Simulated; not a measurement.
The structure below was handed to an optimiser as a first guess. C3H2O (intended: SMILES O=C1C=C1), flat, all ring bonds of one length, slightly longer.

```xyz
6

O      2.2681     0.0000     0.0000
C      0.7881     0.0000     0.0000
C     -0.4937     0.7400     0.0000
C     -0.4937    -0.7400     0.0000
H     -1.0344     1.6765     0.0000
H     -1.0344    -1.6765     0.0000
```
Charge 0, spin multiplicity 1.

Q: Where does a relaxation with PBE-D3(BJ)/def2-TZVP, restricted as run take it?

A: After 8 energy evaluations the energy has fallen by 200.7 kJ/mol and the intended bonds are there. The end point (C2v): minimum.

Final geometry:
Bonds (Å): O1–C2 1.208, C2–C3 1.439, C2–C4 1.439, C3–C4 1.350, C3–H5 1.092, C4–H6 1.092; angles (°): O1–C2–C3 152.0, O1–C2–C4 152.0, C3–C2–C4 56.0, C2–C3–C4 62.0, C2–C3–H5 154.4, C4–C3–H5 143.6, C2–C4–C3 62.0, C2–C4–H6 154.4, C3–C4–H6 143.6.

Bonds are judged by distance (1.2 times the sum of covalent radii, 1.32 for bridging hydrogen, 1.5 where pieces are held stiffly; atoms across a flat four-ring of two O, N, S or halogen bridges, and doubly bridged s-block atoms, are not joined).
